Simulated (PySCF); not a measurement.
**Computed structure and properties of [Dy(CO3)]+**

System: [Dy(CO3)]+ (singlet in the valence; each metal's 4f electrons, 9 of them, lie in its core potential, out of spins and levels); start: template (C2v). Method: PySCF 2.14.0, RKS PBE0, Dy lcecp-1-SVP with ECP55, O def2-SVP, C def2-SVP; non-relativistic Hamiltonian with scalar-relativistic core potentials where named; density fitting; no spin-orbit coupling.

Input of the relaxation:

```python
mol = gto.M(atom='''
Dy     0.00000     0.00000    -0.76003
O      1.10000    -0.00000     1.42637
O     -1.10000     0.00000     1.42637
C      0.00000     0.00000     2.10637
O      0.00000     0.00000     3.35637''',
    basis={'Dy': 'lcecp-1-SVP', 'O': 'def2-SVP', 'C': 'def2-SVP'},
    ecp={'Dy': 'lcecp-1-SVP'},
    charge=1, spin=0)
mf = dft.RKS(mol, xc='PBE0')
mf.grids.atom_grid = (50, 194)  # f atoms: unpruned, at least (60, 302)
mf = mf.density_fit()  # fitting sets: Dy AutoAux, O def2-universal-JKFIT, C def2-universal-JKFIT
mf.conv_tol = 1e-08; mf.max_cycle = 55
mf.kernel(dm0)  # dm0: converged density of the start geometry
# quasi-Newton relaxation in Cartesian coordinates to a largest gradient under 0.00045 Eh/bohr, steps kept in the point group
```

Run from Python with OMP_NUM_THREADS=2; the lines above give its settings. Where DIIS fails, smearing, a level shift and second-order steps follow.
It took 21 s on 2 threads of Arm Neoverse V1 (shared host), from the converged density of the start.

Course of the relaxation:

| step | energy above end (eV) | largest force component within the symmetry (eV/Å) |
| --- | --- | --- |
| 0 | 2.6824 | 6.447 |
| 1 | 1.2868 | 6.223 |
| 2 | 0.2310 | 4.733 |
| 3 | 0.0613 | 1.747 |
| 4 | 0.0064 | 0.677 |
| 5 | 0.0005 | 0.166 |
| 6 | 0.0000 | 0.075 |
| 7 | 0.0000 | 0.004 |

Relaxed geometry (C2v):

```xyz
5

Dy    0.0000    0.0000   -0.3983
O     1.0996    0.0000    1.2778
O    -1.0996    0.0000    1.2778
C     0.0000    0.0000    2.1127
O     0.0000    0.0000    3.2856
```

```json
{"contact": "Dy1–O2 (CO3)", "Å": "2.005"}
```

On the finer grid (75, 302):

The HOMO is -12.57 eV and the LUMO is -8.30 eV. The dipole about the centre of mass is 10.49 D, the set of Mulliken populations of Dy1 outside the core potential is s 2.18, p 6.13, d 1.15, f 0.07 and the D3(BJ) dispersion energy (not in the energies) is -0.084 eV.

```
atom  Mulliken (e)  Löwdin (e)  spin (e)
 Dy1          1.47        1.32      0.00
  O2         -0.43       -0.20      0.00
  O3         -0.43       -0.20      0.00
  C4          0.50        0.13      0.00
  O5         -0.11       -0.05      0.00
```

The 4f levels lie in the core potential and are missing. Their spin isn't counted.

On the grid (50, 194), as all that follows. Harmonic modes: a minimum; lowest 134 cm⁻¹ (negative: unstable), highest 2019 cm⁻¹, zero-point energy 0.442 eV.

Rigid scan of CO3 along the line from its metal:

distance to the donors' midpoint (Å), energy (eV) and a bar:
```
     1.38      2.150 ##############################
     1.48      0.856 ############
     1.58      0.191 ###
     1.68      0.000 
     1.78      0.154 ##
     1.88      0.555 ########
     1.98      1.122 ################
     2.13      2.158 ##############################
```

One start shape was tried, so this needn't be the lowest isomer.

An lcecp potential fixes the number of 4f electrons, so in runs with it no electron can move into or out of that shell.
